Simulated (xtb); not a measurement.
C₈H₁₄Pt, charge +2, singlet, geometry from GFN2-xTB of the parent state (such geometries of metal compounds can be far from the true shape) (a state made from the parent by changing its charge); GFN2-xTB run with xtb 6.7.1.

Here is a job for xtb.
```
$ xtb mol.xyz --gfn 2 --chrg 2 --uhf 0 --json

# file mol.xyz
23

Pt     0.23665188     0.07965162     0.01883613
C     -1.32198396    -1.60420434     0.38348031
C     -1.30724301    -1.30506731    -1.00612455
C     -1.77317875     0.01982401    -1.16693467
C     -2.02422973     0.56002914     0.11503446
C     -1.76291452    -0.45721237     1.07296765
H     -1.15742121    -2.57858202     0.81840017
H     -1.16058169    -2.02123098    -1.80046326
H     -1.99263019     0.50122224    -2.10810169
H     -2.51441732     1.50049955     0.31654248
H     -1.99379500    -0.40292417     2.12624588
C      1.04055881     1.24735131     1.51785407
H      0.93660734     0.69375328     2.45523805
H      0.44354813     2.16136157     1.57751792
H      2.08619483     1.52599043     1.39779814
C      1.22608262     1.27537804    -1.33756058
H      0.65554629     2.20418710    -1.42720942
H      1.21302328     0.75402307    -2.29894153
H      2.25740630     1.52632325    -1.09548220
C      1.93708907    -1.08479146     0.11594111
H      1.94092812    -1.73377067    -0.76394951
H      1.85853415    -1.70445352     1.01361225
H      2.88312695    -0.54706789     0.15162773
```

Output, abridged:

```
   ID    Z sym.   atoms
    1   78 Pt     1
    2    6 C      2-6, 12, 16, 20
    3    1 H      7-11, 13-15, 17-19, 21-23

           -------------------------------------------------
          |                Calculation Setup                |
           -------------------------------------------------

molecular fragmentation (1/2 indicates fragments):
11111111111111111112222
# atoms in fragment 1/2:    19     4
 fragment masses (1/2) :      290.25       15.03
CMA distance (Bohr)    :   4.550
constraining FC (au)   :  0.0500

           -------------------------------------------------
          |                 G F N 2 - x T B                 |
           -------------------------------------------------

          ...................................................
          :                      SETUP                      :
          :.................................................:
          :  # basis functions                  56          :
          :  # atomic orbitals                  55          :
          :  # shells                           33          :
          :  # electrons                        54          :
          :  max. iterations                   250          :
          :  Hamiltonian                  GFN2-xTB          :
          :  restarted?                      false          :
          :  GBSA solvation                  false          :
          :  PC potential                    false          :
          :  electronic temp.          300.0000000     K    :
          :  accuracy                    1.0000000          :
          :  -> integral cutoff          0.2500000E+02      :
          :  -> integral neglect         0.1000000E-07      :
          :  -> SCF convergence          0.1000000E-05 Eh   :
          :  -> wf. convergence          0.1000000E-03 e    :
          :  Broyden damping             0.4000000          :
          :  net charge                          2          :
          :  unpaired electrons                  0          :
          ...................................................

 iter      E             dE          RMSdq      gap      omega  full diag
   1    -27.9454235 -0.279454E+02  0.557E+00    0.01       0.0  T
   2    -27.8612854  0.841381E-01  0.379E+00    0.00       1.0  T
   3    -27.9803011 -0.119016E+00  0.322E+00    0.02       1.0  T
   4    -28.0457544 -0.654533E-01  0.856E-01    0.02       1.0  T
   5    -28.0558219 -0.100675E-01  0.609E-01    0.04       1.0  T
[...]
         :: total energy             -27.658582193060 Eh    ::
[...]
     3   6 C    3.744 --     4 C    1.242     2 C    1.220     8 H    0.937
                             1 Pt   0.276
     4   6 C    3.798 --     3 C    1.242     5 C    1.242     9 H    0.938
                             1 Pt   0.293
     5   6 C    3.744 --     4 C    1.242     6 C    1.220    10 H    0.937
                             1 Pt   0.276
     6   6 C    3.778 --     2 C    1.252     5 C    1.220    11 H    0.937
                             1 Pt   0.291
     7   1 H    0.978 --     2 C    0.937
     8   1 H    0.977 --     3 C    0.937
     9   1 H    0.978 --     4 C    0.938
    10   1 H    0.977 --     5 C    0.937
    11   1 H    0.978 --     6 C    0.937
    12   6 C    3.854 --    15 H    0.934     1 Pt   0.917    13 H    0.882
                            14 H    0.880
    13   1 H    0.954 --    12 C    0.882
    14   1 H    0.955 --    12 C    0.880
    15   1 H    0.974 --    12 C    0.934
    16   6 C    3.860 --    19 H    0.935     1 Pt   0.924    18 H    0.879
                            17 H    0.879
    17   1 H    0.955 --    16 C    0.879
    18   1 H    0.955 --    16 C    0.879
    19   1 H    0.974 --    16 C    0.935
    20   6 C    3.854 --    23 H    0.934     1 Pt   0.917    22 H    0.882
                            21 H    0.880
    21   1 H    0.955 --    20 C    0.880
    22   1 H    0.954 --    20 C    0.882
    23   1 H    0.974 --    20 C    0.934
 ---------------------------------------------------------------------------

Topologies differ in total number of bonds
Writing topology from bond orders to xtbtopo.mol

molecular dipole:
                 x           y           z       tot (Debye)
 q only:        0.532       0.184       0.034
   full:       -0.683      -0.222      -0.068       1.832
molecular quadrupole (traceless):
                xx          xy          yy          xz          yz          zz
 q only:        5.489       2.939      -2.247       0.674       0.278      -3.242
  q+dip:        2.849       1.518      -1.145       0.334       0.178      -1.704
   full:        4.860       2.618      -1.973       0.561       0.251      -2.887

           -------------------------------------------------
          | TOTAL ENERGY              -27.658582193060 Eh   |
          | GRADIENT NORM               0.031193395968 Eh/α |
          | HOMO-LUMO GAP               0.006750420803 eV   |
           -------------------------------------------------

normal termination of xtb
```
